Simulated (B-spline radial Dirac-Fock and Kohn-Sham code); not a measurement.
# Scattering functions of Fr⁴⁸⁺

System: Fr⁴⁸⁺, [Kr] 4d3.

Input of the calculation (task.json; shells as n, l, electrons):

```json
{"items": [{
  "Z": 87,
  "q": 48,
  "cfg": [[1, 0, 2], [2, 0, 2], [2, 1, 6], [3, 0, 2], [3, 1, 6], [3, 2, 10], [4, 0, 2], [4, 1, 6], [4, 2, 3]],
  "A": 223,
  "rrms": 5.6951,
  "do": ["scatter"],
  "s": [0.0, 0.06, 0.08, 0.1, 0.12, 0.16, 0.2, 0.24, 0.31, 0.38, 0.48, 0.6, 0.75, 0.94, 1.18, 1.47, 1.84, 2.3, 2.88, 3.61, 4.52, 5.65, 7.08],
  "pz": [0, 0.1, 0.14, 0.21, 0.3, 0.44, 0.63, 0.92, 1.3, 1.9, 2.8, 4.0, 5.8, 8.4, 12.0, 18.0, 25.0, 37.0, 53.0, 77.0, 110.0],
  "hv_scatter": [1000, 5000, 8047.8, 17479.3, 20000, 50000, 100000, 1000000]
}]}
```

Launch: `python xray_run.py task.json out`

These are calculated numbers from a radial atomic solver; the model is relativistic Hartree-Fock (Dirac-Fock) wave functions, averaged over the configuration. f₀ is the Fourier transform of the spherical electron density, S the Waller-Hartree incoherent function, and s = sin θ/λ.

| s (Å⁻¹) | f₀ | S |
| --- | --- | --- |
| 0 | 39.000 | 0.000 |
| 0.06 | 38.950 | 0.045 |
| 0.08 | 38.912 | 0.081 |
| 0.1 | 38.862 | 0.126 |
| 0.12 | 38.801 | 0.181 |
| 0.16 | 38.648 | 0.320 |
| 0.2 | 38.453 | 0.496 |
| 0.24 | 38.216 | 0.708 |
| 0.31 | 37.707 | 1.158 |
| 0.38 | 37.086 | 1.700 |
| 0.48 | 36.024 | 2.604 |
| 0.6 | 34.525 | 3.838 |
| 0.75 | 32.404 | 5.509 |
| 0.94 | 29.522 | 7.671 |
| 1.18 | 25.919 | 10.285 |
| 1.47 | 22.066 | 13.142 |
| 1.84 | 18.268 | 16.283 |
| 2.3 | 14.991 | 19.428 |
| 2.88 | 12.005 | 22.470 |
| 3.61 | 9.024 | 25.489 |
| 4.52 | 6.525 | 28.445 |
| 5.65 | 5.057 | 31.129 |
| 7.08 | 4.146 | 33.423 |

f₀ starts at the number of electrons, 39, and has fallen to half at s ≈ 1.72 Å⁻¹. The sum of ⟨r²⟩ over the electrons is 1.880 bohr².
